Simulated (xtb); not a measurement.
CH2F3O3S, charge +1, quintet, at a GFN2-xTB geometry of the parent state (a higher spin typed on purpose: for a closed-shell molecule this is an excited state); GFN0-xTB in xtb.

xtb was given this input:
```
$ xtb mol.xyz --gfn 0 --chrg 1 --uhf 4 --json

# file mol.xyz
10

O     -1.15882728    -1.43604996     0.61183593
S     -0.68826019    -0.12337787     0.50901837
O     -1.07012657     0.95605984     1.31157998
O     -1.45627572     0.39805813    -1.17618158
C      1.07298322     0.02300737    -0.21466495
F      1.91728231    -0.28227785     0.72194299
F      1.18697518     1.26112861    -0.60956704
F      1.11009269    -0.81226390    -1.21607936
H     -1.96513327    -0.27541015    -1.67610407
H     -1.90791815     1.26758606    -1.22474418
```

Output, abridged:

```
   ID    Z sym.   atoms
    1    8 O      1, 3, 4
    2   16 S      2
    3    6 C      5
    4    9 F      6-8
    5    1 H      9, 10

           -------------------------------------------------
          |                Calculation Setup                |
           -------------------------------------------------

           -------------------------------------------------
          |                 G F N 0 - x T B                 |
           -------------------------------------------------

          ...................................................
          :                      SETUP                      :
          :.................................................:
          :  # basis functions                  42          :
          :  # atomic orbitals                  41          :
          :  # shells                           21          :
          :  # electrons                        50          :
          :  electronic temp.          300.0000000     K    :
          :  accuracy                    1.0000000          :
          :  -> integral cutoff          0.2500000E+02      :
          :  -> integral neglect         0.1000000E-07      :
          ...................................................

         :::::::::::::::::::::::::::::::::::::::::::::::::::::
         ::                     SUMMARY                     ::
         :::::::::::::::::::::::::::::::::::::::::::::::::::::
         :: total energy             -25.652114400463 Eh    ::
         :: gradient norm              0.246392416142 Eh/a0 ::
         :: HOMO-LUMO gap              1.287539183259 eV    ::
         ::.................................................::
         :: H0 energy                -27.072020518151 Eh    ::
         :: repulsion energy           0.149761134294 Eh    ::
         :: electrostat energy         1.304549305619 Eh    ::
         :: -> Gsolv                   0.000000000000 Eh    ::
         ::    -> Gsasa                0.000000000000 Eh    ::
         ::    -> Gshift               0.000000000000 Eh    ::
         :: dispersion energy         -0.003035535187 Eh    ::
         :: short-range corr.         -0.031368787038 Eh    ::
         :: add. restraining           0.000000000000 Eh    ::
         :: total charge               1.000000000000 e     ::
         :::::::::::::::::::::::::::::::::::::::::::::::::::::

           -------------------------------------------------
          |                Property Printout                |
           -------------------------------------------------

    * Orbital Energies and Occupations

         #    Occupation            Energy/Eh            Energy/eV
      -------------------------------------------------------------
         1        2.0000           -0.8355180             -22.7356
       ...           ...                  ...                  ...
        15        2.0000           -0.4761298             -12.9562
        16        2.0000           -0.4682460             -12.7416
        17        2.0000           -0.4487853             -12.2121
        18        2.0000           -0.4429520             -12.0533
        19        2.0000           -0.4428868             -12.0516
        20        1.9954           -0.4370756             -11.8934
        21        1.9927           -0.4366386             -11.8815
        22        1.9876           -0.4361314             -11.8677
        23        1.9770           -0.4355313             -11.8514
        24        1.0473           -0.4291160             -11.6768
        25        1.0000           -0.4000721             -10.8865
        26        1.0000           -0.2469249              -6.7192
        27        1.0000           -0.2040053              -5.5513 (HOMO)
        28                         -0.1566891              -4.2637 (LUMO)
        29                         -0.0974635              -2.6521
        30                         -0.0697334              -1.8975
        31                         -0.0603977              -1.6435
        32                          0.0499050               1.3580
        33                          0.0822412               2.2379
        34                          0.1178346               3.2064
        35                          0.2140496               5.8246
        36                          0.2231476               6.0722
        37                          0.2290051               6.2315
        38                          0.2404011               6.5416
       ...                                ...                  ...
        41                          1.0164215              27.6582
      -------------------------------------------------------------
                  HL-Gap            0.0473162 Eh            1.2875 eV
             Fermi-level            0.0000000 Eh            0.0000 eV

     #   Z          covCN         q      C6AA      α(0)
     1   8 O        0.860    -0.225    18.424     5.760
     2  16 S        3.535     0.772   111.365    17.793
     3   8 O        0.860    -0.225    18.424     5.760
     4   8 O        2.386    -0.548    23.691     6.588
     5   6 C        3.309     0.844    14.456     6.066
     6   9 F        0.809    -0.169    10.970     3.815
     7   9 F        0.818    -0.179    11.073     3.833
     8   9 F        0.818    -0.179    11.073     3.833
     9   1 H        0.803     0.455     0.395     0.988
    10   1 H        0.803     0.455     0.395     0.988

 Mol. C6AA /au·bohr⁶  :       1493.700000
 Mol. C8AA /au·bohr⁸  :      39327.953266
 Mol. α(0) /au        :         55.422278

Wiberg/Mayer (AO) data.
largest (>0.10) Wiberg bond orders for each atom

 ---------------------------------------------------------------------------
     #   Z sym  total        # sym  WBO       # sym  WBO       # sym  WBO
 ---------------------------------------------------------------------------
     1   8 O    2.209 --     2 S    1.708     3 O    0.223     4 O    0.108
     2  16 S    4.618 --     3 O    1.708     1 O    1.708     5 C    0.535
                             4 O    0.431
     3   8 O    2.209 --     2 S    1.708     1 O    0.223     4 O    0.108
     4   8 O    2.573 --     9 H    0.938    10 H    0.938     2 S    0.431
                             3 O    0.108     1 O    0.108
     5   6 C    3.624 --     6 F    0.996     8 F    0.982     7 F    0.982
                             2 S    0.535
     6   9 F    1.270 --     5 C    0.996
     7   9 F    1.250 --     5 C    0.982
     8   9 F    1.250 --     5 C    0.982
     9   1 H    1.181 --     4 O    0.938
    10   1 H    1.181 --     4 O    0.938
 ---------------------------------------------------------------------------

Topologies differ in total number of bonds
Writing topology from bond orders to xtbtopo.mol

 dipole moment from electron density (au)
     X       Y       Z
  -0.8781   0.8863  -2.9186  total (Debye):    8.068

           -------------------------------------------------
          | TOTAL ENERGY              -25.652114400463 Eh   |
          | GRADIENT NORM               0.246392416142 Eh/α |
          | HOMO-LUMO GAP               1.287539183259 eV   |
           -------------------------------------------------

normal termination of xtb
```
